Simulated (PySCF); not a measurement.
F4Ga2H4N2, neutral, multiplicity 1.

```xyz
12

Ga     0.0000     0.0000     1.4342
Ga     0.0000     0.0000    -1.4342
N      1.3851     0.0000     0.0000
H      1.9904     0.8245     0.0000
H      1.9904    -0.8245     0.0000
F      0.0000    -1.5231     2.3114
F      0.0000     1.5231     2.3114
N     -1.3851     0.0000     0.0000
H     -1.9904     0.8245     0.0000
H     -1.9904    -0.8245     0.0000
F      0.0000    -1.5231    -2.3114
F      0.0000     1.5231    -2.3114
```

Geometry optimised at B3LYP-D3(BJ)/def2-SVP. The isomer is the one that the SMILES or the coordinates give; other isomers of the formula were not compared. The values are those of a single conformer.

The numbers are results of HF/pcSseg-1 in PySCF, not measurements. Non-relativistic, no solvent.

Computed absolute GIAO shielding of each atom: isotropic value and principal components (ppm):
```csv
atom,σ(iso),σ11,σ22,σ33,span
Ga1,1767.9,1671.0,1775.7,1856.9,185.9
Ga2,1767.9,1671.0,1775.7,1856.9,185.9
N3,252.7,243.6,247.1,267.3,23.7
H4,30.1,22.8,24.1,43.3,20.4
H5,30.1,22.8,24.1,43.3,20.4
F6,432.5,420.5,421.1,455.8,35.2
F7,432.5,420.5,421.1,455.8,35.2
N8,252.7,243.6,247.1,267.3,23.7
H9,30.1,22.8,24.1,43.3,20.4
H10,30.1,22.8,24.1,43.3,20.4
F11,432.5,420.5,421.1,455.8,35.2
F12,432.5,420.5,421.1,455.8,35.2
```
